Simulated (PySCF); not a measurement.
Stepwise substitution at one centre (In F-N(CH3)2). Gas-phase values, no solvent. One relaxed conformer stands for each flexible species; it need not be the lowest. Strings in code marks are SMILES.

Computed with CAM-B3LYP-D3(BJ)/def2-TZVP // CAM-B3LYP-D3(BJ)/def2-SVP (PySCF 2.14.0). All candidates: neutral, multiplicity 1. Delta-SCF ions had no search for a lower state. Excitations are Tamm–Dancoff values on a coarser integration grid. The basis has no diffuse functions, so Rydberg states are missing or too high.

| Property | Value |
|---|---|
| vertical ionisation energy (Delta-SCF) | 14.02 eV |
| S1 excitation (TDA) | 6.30 eV |
| HOMO–LUMO gap | 10.14 eV |

### Question
Say which member has these values.
A) `[F][In]([F])[F]`
B) `C[N](C)[In]([F])[N](C)C` (C–N–In–F torsion 180°, F–In–N–C torsion 180°)
C) `C[N](C)[In]([N](C)C)[N](C)C`
D) `C[N](C)[In]([F])[F]` (C–N–In–F torsion 180°)

### Answer
A, `[F][In]([F])[F]`. The others give `C[N](C)[In]([F])[N](C)C` (C–N–In–F torsion 180°, F–In–N–C torsion 180°): 7.87 eV, 3.66 eV, 7.10 eV; `C[N](C)[In]([N](C)C)[N](C)C`: 7.41 eV, 4.04 eV, 7.40 eV; `C[N](C)[In]([F])[F]` (C–N–In–F torsion 180°): 8.77 eV, 3.49 eV, 6.89 eV
